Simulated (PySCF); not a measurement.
## Calibrating a computed vertical ionisation energy

Level of theory: ωB97X-D3(BJ)/ma-def2-TZVP single points in PySCF, grid level 2; every species was optimised with PBE0-D3(BJ)/ma-def2-SVP. ωB97X-D3(BJ) is ωB97X-V with D3(BJ) in place of VV10.

```
                                                molecule  computed / eV  measured / eV
                         catechol, `Oc1ccccc1O` (C6H6O2)           8.10           8.56
2-cyano-2-propyl radical, `C[C](C)C#N` (C4H6N•, doublet)           8.66           8.56
                          tropone, `O=c1cccccc1` (C7H6O)           8.80           8.89
       allyltrimethylsilane, `C=CC[Si](C)(C)C` (C6H14Si)           8.91           9.00
         1-methyl-2-pyrrolidinone, `CN1CCCC1=O` (C5H9NO)           9.06           9.17
            1,4-difluorobenzene, `Fc1ccc(F)cc1` (C6H4F2)           9.23              ?
                                 `C=CC(C)(C)C=C` (C7H12)           9.54           9.55
        tetrasilane, `[SiH3][SiH2][SiH2][SiH3]` (H10Si4)           9.61           9.62
        gallium tribromide, `[Br][Ga]([Br])[Br]` (Br3Ga)          11.25          10.94
```

Q: Fit a straight line to the complete rows and predict the measured value of 1,4-difluorobenzene, `Fc1ccc(F)cc1` (C6H4F2).

A: measured = 1.782 + 0.8121·computed (8 points, rms 0.12 eV, correlation 0.987). At 9.23 this gives 9.28 eV; the measured value is 9.34 eV, so the fit is off by 0.06.

Measured values: NIST Chemistry WebBook, evaluated or the median of agreeing entries.

catechol: the gap is larger than usual, and may come from another state, site, conformer or species, from an onset or band maximum that doesn't mark the energy named, from the functional or basis, or from an outlying measurement.

Timing: 9 timed runs behind this (inputs of 4 to 21 atoms) took 4.3 to 31 min of wall time each (median 13 min), on one thread of various Arm Neoverse and Intel Xeon processors. The hosts were shared, so the times are rough.
